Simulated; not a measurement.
Relaxation of ZrCp2(OH)2 (C₁₀H₁₂O₂Zr) with RKS r2SCAN-D4/def2-SVP.

```sh
$ dft run in.yaml --threads 4 --pin off --events-out ev --progress --plain --max-ram 6963MiB
```

```yaml
crystal:
  periodic: [false, false, false]
  atoms:
    - {symbol: Zr, position_ang: [0.533300, 0.003670, -0.003130]}
    - {symbol: C, position_ang: [-1.435950, 0.431370, 1.514480]}
    - {symbol: C, position_ang: [-0.347620, 1.169810, 2.024820]}
    - {symbol: C, position_ang: [0.625790, 0.250930, 2.484070]}
    - {symbol: C, position_ang: [0.134590, -1.054390, 2.256350]}
    - {symbol: C, position_ang: [-1.134180, -0.944200, 1.647740]}
    - {symbol: H, position_ang: [-2.394640, 0.842640, 1.218800]}
    - {symbol: H, position_ang: [-0.310000, 2.244540, 2.156040]}
    - {symbol: H, position_ang: [1.537590, 0.508090, 3.011280]}
    - {symbol: H, position_ang: [0.598280, -1.976190, 2.589410]}
    - {symbol: H, position_ang: [-1.816040, -1.766760, 1.461290]}
    - {symbol: C, position_ang: [0.597410, -0.271180, -2.486560]}
    - {symbol: C, position_ang: [0.119670, 1.040840, -2.268930]}
    - {symbol: C, position_ang: [-1.144410, 0.948720, -1.647360]}
    - {symbol: C, position_ang: [-1.457080, -0.422440, -1.496830]}
    - {symbol: C, position_ang: [-0.379580, -1.176330, -2.007690]}
    - {symbol: H, position_ang: [1.502370, -0.542040, -3.018800]}
    - {symbol: H, position_ang: [0.588420, 1.954670, -2.617040]}
    - {symbol: H, position_ang: [-1.817670, 1.779150, -1.464230]}
    - {symbol: H, position_ang: [-2.416810, -0.821910, -1.188760]}
    - {symbol: H, position_ang: [-0.353030, -2.252830, -2.127770]}
    - {symbol: O, position_ang: [1.808420, 1.415590, 0.025630]}
    - {symbol: H, position_ang: [2.559320, 1.356160, -0.580090]}
    - {symbol: O, position_ang: [1.827120, -1.389530, -0.045960]}
    - {symbol: H, position_ang: [2.574740, -1.328370, 0.563250]}
basis:
  gaussian: {orbitals: def2-SVP}
hamiltonian: {xc: r2scan, dispersion: d4}
scf: {lower_state_search: "off"}
output: {orbitals: {seedname: orbitals}}
relax: {f_tol: 0.03, max_steps: 70}
```

Run time 72 s (4 threads of Arm Neoverse V1 on a shared host).

Positions (Å) and forces (eV/Å) at steps 1, 2, 3, 4, 5, 7 of 7:

```xyz
25
step=1 energy=-15926.2871 eV
Zr    0.533    0.004   -0.003   -2.498    0.009    0.012
C    -1.436    0.431    1.514   -0.286    0.216    0.515
C    -0.348    1.170    2.025   -0.277    0.093    0.434
C     0.626    0.251    2.484   -0.092   -0.136    0.487
C     0.135   -1.054    2.256   -0.100    0.130    0.595
C    -1.134   -0.944    1.648   -0.214   -0.135    0.353
H    -2.395    0.843    1.219   -0.102    0.097   -0.355
H    -0.310    2.245    2.156    0.119    0.284   -0.220
H     1.538    0.508    3.011    0.311    0.065   -0.109
H     0.598   -1.976    2.589    0.221   -0.214   -0.193
H    -1.816   -1.767    1.461   -0.052   -0.193   -0.316
C     0.597   -0.271   -2.487   -0.096    0.148   -0.499
C     0.120    1.041   -2.269   -0.094   -0.141   -0.604
C    -1.144    0.949   -1.647   -0.218    0.123   -0.351
C    -1.457   -0.422   -1.497   -0.290   -0.214   -0.507
C    -0.380   -1.176   -2.008   -0.277   -0.104   -0.426
H     1.502   -0.542   -3.019    0.308   -0.065    0.110
H     0.588    1.955   -2.617    0.222    0.209    0.193
H    -1.818    1.779   -1.464   -0.046    0.197    0.316
H    -2.417   -0.822   -1.189   -0.101   -0.092    0.359
H    -0.353   -2.253   -2.128    0.117   -0.279    0.220
O     1.808    1.416    0.026    1.789    1.696    0.222
H     2.559    1.356   -0.580   -0.085    0.245   -0.029
O     1.827   -1.390   -0.046    1.811   -1.692   -0.239
H     2.575   -1.328    0.563   -0.070   -0.246    0.032
25
step=2 energy=-15926.6658 eV
Zr    0.540    0.005   -0.003   -0.720   -0.002    0.010
C    -1.480    0.447    1.626   -0.387    0.257   -0.627
C    -0.387    1.185    2.134    0.206    0.552   -0.211
C     0.589    0.261    2.593    0.572    0.116   -0.014
C     0.093   -1.044    2.368    0.585   -0.508   -0.252
C    -1.173   -0.933    1.745   -0.305   -0.494   -0.435
H    -2.386    0.869    1.158    0.300   -0.154    0.266
H    -0.277    2.280    2.115   -0.070   -0.334    0.109
H     1.584    0.520    2.983   -0.338   -0.056   -0.019
H     0.639   -1.986    2.545   -0.263    0.339    0.065
H    -1.796   -1.773    1.391    0.179    0.317    0.244
C     0.560   -0.282   -2.596    0.572   -0.121    0.013
C     0.077    1.030   -2.381    0.595    0.509    0.238
C    -1.184    0.937   -1.744   -0.300    0.506    0.435
C    -1.501   -0.439   -1.608   -0.385   -0.250    0.639
C    -0.419   -1.192   -2.116    0.201   -0.546    0.207
H     1.549   -0.554   -2.992   -0.338    0.060    0.022
H     0.630    1.965   -2.573   -0.269   -0.340   -0.059
H    -1.796    1.786   -1.394    0.178   -0.325   -0.244
H    -2.407   -0.848   -1.127    0.304    0.151   -0.273
H    -0.319   -2.288   -2.088   -0.066    0.331   -0.111
O     1.885    1.459    0.124    0.666    0.273   -0.942
H     2.529    1.543   -0.627   -0.794   -0.062    0.958
O     1.901   -1.432   -0.142    0.647   -0.281    0.912
H     2.546   -1.516    0.607   -0.768    0.061   -0.929
25
step=3 energy=-15926.8422 eV
Zr    0.530    0.004   -0.003   -0.486    0.001    0.003
C    -1.448    0.454    1.570   -0.119    0.112   -0.030
C    -0.355    1.190    2.086    0.005    0.124    0.064
C     0.621    0.264    2.544    0.106    0.029    0.061
C     0.127   -1.042    2.311    0.110   -0.121    0.059
C    -1.148   -0.930    1.699   -0.065   -0.177   -0.099
H    -2.368    0.873    1.156    0.073   -0.027    0.012
H    -0.268    2.278    2.122    0.019   -0.080   -0.043
H     1.587    0.521    2.984   -0.049   -0.003   -0.065
H     0.641   -1.979    2.543   -0.054    0.072   -0.018
H    -1.793   -1.762    1.404    0.068    0.072   -0.001
C     0.593   -0.284   -2.547    0.102   -0.028   -0.068
C     0.113    1.029   -2.323    0.113    0.117   -0.060
C    -1.157    0.934   -1.698   -0.065    0.178    0.100
C    -1.468   -0.445   -1.551   -0.121   -0.109    0.032
C    -0.386   -1.196   -2.069    0.008   -0.124   -0.062
H     1.553   -0.554   -2.993   -0.049    0.005    0.066
H     0.633    1.958   -2.571   -0.055   -0.071    0.018
H    -1.792    1.775   -1.405    0.068   -0.072    0.002
H    -2.388   -0.852   -1.125    0.073    0.027   -0.014
H    -0.310   -2.286   -2.095    0.021    0.081    0.042
O     1.826    1.497    0.129    0.514    0.424   -0.582
H     2.397    1.683   -0.644   -0.369   -0.097    0.571
O     1.842   -1.474   -0.146    0.492   -0.416    0.538
H     2.421   -1.656    0.621   -0.342    0.085   -0.526
25
step=4 energy=-15926.8675 eV
Zr    0.527    0.002   -0.003    0.087   -0.008    0.005
C    -1.435    0.454    1.568   -0.008    0.049   -0.085
C    -0.341    1.187    2.086   -0.022    0.027   -0.016
C     0.633    0.260    2.545    0.009   -0.038    0.020
C     0.132   -1.046    2.317    0.033   -0.023   -0.033
C    -1.135   -0.934    1.687    0.041    0.020    0.102
H    -2.349    0.876    1.151    0.000    0.006   -0.022
H    -0.238    2.272    2.094   -0.005    0.016    0.018
H     1.600    0.516    2.979   -0.004   -0.002   -0.024
H     0.638   -1.981    2.560    0.001   -0.002   -0.028
H    -1.774   -1.762    1.377   -0.004   -0.006    0.014
C     0.606   -0.276   -2.548    0.011    0.036   -0.022
C     0.119    1.035   -2.325    0.035    0.024    0.036
C    -1.143    0.939   -1.683    0.038   -0.022   -0.102
C    -1.454   -0.445   -1.550   -0.009   -0.047    0.083
C    -0.370   -1.192   -2.073   -0.022   -0.028    0.018
H     1.568   -0.544   -2.988   -0.004    0.002    0.023
H     0.633    1.964   -2.576   -0.004    0.007    0.016
H    -1.771    1.775   -1.372   -0.005    0.008   -0.013
H    -2.368   -0.856   -1.122    0.000   -0.007    0.022
H    -0.277   -2.278   -2.073   -0.007   -0.018   -0.021
O     1.787    1.553    0.085   -0.020   -0.022   -0.070
H     2.287    1.824   -0.698   -0.053   -0.037    0.138
O     1.802   -1.538   -0.105   -0.042    0.036    0.048
H     2.320   -1.803    0.667   -0.046    0.030   -0.107
25
step=5 energy=-15926.8486 eV rejected
Zr    0.521    0.003   -0.002   -0.119    0.000   -0.004
C    -1.442    0.469    1.556    0.249   -0.210    0.303
C    -0.350    1.197    2.088    0.155   -0.076    0.005
C     0.628    0.263    2.544    0.104    0.239   -0.010
C     0.144   -1.047    2.309   -0.231    0.304    0.052
C    -1.135   -0.917    1.712   -0.272   -0.263   -0.382
H    -2.355    0.885    1.130    0.001   -0.021    0.026
H    -0.249    2.283    2.108    0.037   -0.019   -0.008
H     1.599    0.523    2.965   -0.002    0.031   -0.008
H     0.650   -1.985    2.533    0.000    0.003    0.021
H    -1.774   -1.749    1.413   -0.013    0.002   -0.027
C     0.602   -0.276   -2.548    0.069   -0.221    0.021
C     0.127    1.039   -2.318   -0.248   -0.331   -0.036
C    -1.146    0.921   -1.707   -0.237    0.271    0.363
C    -1.461   -0.461   -1.539    0.259    0.199   -0.302
C    -0.378   -1.201   -2.076    0.158    0.089   -0.009
H     1.568   -0.545   -2.976   -0.003   -0.031    0.007
H     0.636    1.972   -2.557    0.004   -0.001   -0.015
H    -1.777    1.759   -1.405   -0.014   -0.002    0.022
H    -2.373   -0.869   -1.102    0.003    0.018   -0.024
H    -0.284   -2.287   -2.088    0.038    0.022    0.006
O     1.784    1.544    0.125   -0.020   -0.022    0.001
H     2.332    1.779   -0.631    0.047    0.039   -0.038
O     1.789   -1.533   -0.142   -0.012    0.015    0.002
H     2.346   -1.767    0.609    0.045   -0.037    0.035
25
step=7 energy=-15926.8741 eV
Zr    0.521    0.001   -0.002    0.006    0.001    0.001
C    -1.436    0.467    1.570    0.014    0.005   -0.006
C    -0.339    1.196    2.088   -0.004   -0.009   -0.004
C     0.634    0.265    2.542   -0.010   -0.008   -0.003
C     0.131   -1.040    2.313    0.004    0.008   -0.007
C    -1.141   -0.922    1.696    0.002    0.004    0.005
H    -2.349    0.892    1.152   -0.001   -0.001   -0.005
H    -0.233    2.281    2.101    0.001    0.004   -0.003
H     1.607    0.520    2.964    0.007   -0.001   -0.005
H     0.638   -1.978    2.543   -0.001    0.000   -0.001
H    -1.786   -1.749    1.394    0.005    0.001   -0.002
C     0.607   -0.278   -2.546   -0.010    0.008    0.002
C     0.116    1.032   -2.321    0.004   -0.008    0.007
C    -1.151    0.926   -1.691    0.001   -0.004   -0.006
C    -1.455   -0.459   -1.553    0.014   -0.005    0.006
C    -0.367   -1.200   -2.076   -0.004    0.008    0.003
H     1.574   -0.543   -2.975    0.006    0.002    0.005
H     0.627    1.964   -2.563   -0.002    0.000    0.001
H    -1.787    1.760   -1.388    0.005   -0.001    0.002
H    -2.367   -0.875   -1.124   -0.001    0.001    0.005
H    -0.270   -2.286   -2.084    0.001   -0.004    0.003
O     1.779    1.549    0.108   -0.020   -0.023    0.021
H     2.321    1.822   -0.641    0.001   -0.003   -0.011
O     1.787   -1.538   -0.124   -0.021    0.023   -0.024
H     2.342   -1.805    0.617    0.000    0.002    0.014
```

In the def2 sets Zr takes a core potential; there is no spin–orbit coupling. The relaxation made no stability test and no search for a lower SCF solution.
